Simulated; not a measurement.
Consider the redistribution: `C[CH2][Zn][Cl]` + `C[Si]F` → `[F][Zn][Cl]` + `CC[Si]C`.

Computed with an electronic-structure code on PBE0-D4/def2-TZVP structures; ΔE is electronic, products minus reactants. CCSD(T)/CBS adds triple-zeta CCSD(T) − MP2 to the extrapolated MP2 energy (def2 sets, frozen cores). This one scheme is used for every species. DFT in def2-TZVPP. B3LYP here is the variant with VWN-RPA as its local correlation; programs differ in this. Scalar relativity is left out up to krypton. Each species was taken in one conformer, which may not be the lowest.

CCSD(T)/CBS gives +98.3 kJ/mol.

Q: Another level gave +102.9 kJ/mol. Which?
A. HF/def2-TZVPP
B. B2PLYP/def2-TZVPP
C. ωB97X-V/def2-TZVPP
D. B3LYP/def2-TZVPP

A: C. ωB97X-V 102.9, B2PLYP 111.6, B3LYP 115.7, HF/def2-TZVPP 96.6 kJ/mol.

Largest T1 diagnostic among the species: 0.016.

In def2-TZVPP, CCSD(T) changes the Hartree–Fock value by +7.4 kJ/mol (the triples alone add +1.1 kJ/mol) and MP2 by +12.5 kJ/mol. From BLYP to BHLYP (50 % exact exchange), in def2-TZVPP and without D4, ΔE moves by −9.2 kJ/mol.

Wall-clock times of runs on species here (3 to 12 atoms): PBE0-D4/def2-TZVPP single point (4 runs), 1 to 2.8 s each; CCSD(T)/def2-TZVPP single point (2 runs), 11 s to 2 min each. They ran on 2 to 4 threads of various Arm Neoverse processors (where recorded). Some hosts were shared, and the program was a development build.
